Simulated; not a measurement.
Intended: HO (SMILES [OH-]), charge -1, singlet, geometry from GFN2-xTB (a gas-phase anion, which may not be bound at this level), HF/6-31G**.

Here is a job for the program.
Input:
```yaml
crystal:
  periodic: [false, false, false]
  atoms:
    - {symbol: O, position_ang: [-0.00000000, -0.00000000, -0.10875384]}
    - {symbol: H, position_ang: [0.00000000, 0.00000000, 0.87003075]}
basis:
  gaussian:
    orbitals: 6-31G__.json
hamiltonian:
  xc: hf
total_charge: -1
magnetization: {spin_polarized: true, initial_magnetization: 2}
```
The basis file holds 6-31G** in the JSON format of the Basis Set Exchange.

The log (banner, timings and long lists left out):

```
Functional definition: HF
179 factors; integrals over basis functions are off by at most 5.3e-4 eV
mean field evaluation 1: about -2043.4432 eV, gradient 2.3e1 eV
mean field evaluation 2: about -2043.4490 eV, gradient 2.3e1 eV
mean field evaluation 4: about -2045.8624 eV, gradient 1.8e0 eV
mean field evaluation 8: about -2045.9060 eV, gradient 4.9e-4 eV
a density is far from that of the atoms, so the factors are made again for it
193 factors; integrals over basis functions are off by at most 5.3e-4 eV
mean field evaluation 16: about -2045.9020 eV, gradient 4.1e-2 eV
mean field -2045.90615712 eV, -75.1856645090 hartree, gradient 2.3e-5 eV, S^2 2.006120; 0 other end points of the search recorded, 0 dependent functions left out
reference -2045.90615712 eV, -75.1856645090 hartree; 6, 4 occupied and 14, 16 virtual orbitals, 193 factors
Total energy: -2045.90615712 eV, -75.1856645090 hartree
```

Question: Why isn't this the intended calculation, and what should change?

Answer: 2 unpaired electrons were typed, another state of the same parity. The run ends without an error, but with the wrong result: -75.18566 Eh against -75.33228 Eh for the correct input (92.0 kcal/mol). Signs: <S^2> 2.01 in place of 0.00. Mend: 0.
```diff
 total_charge: -1
-magnetization: {spin_polarized: true, initial_magnetization: 2}
```
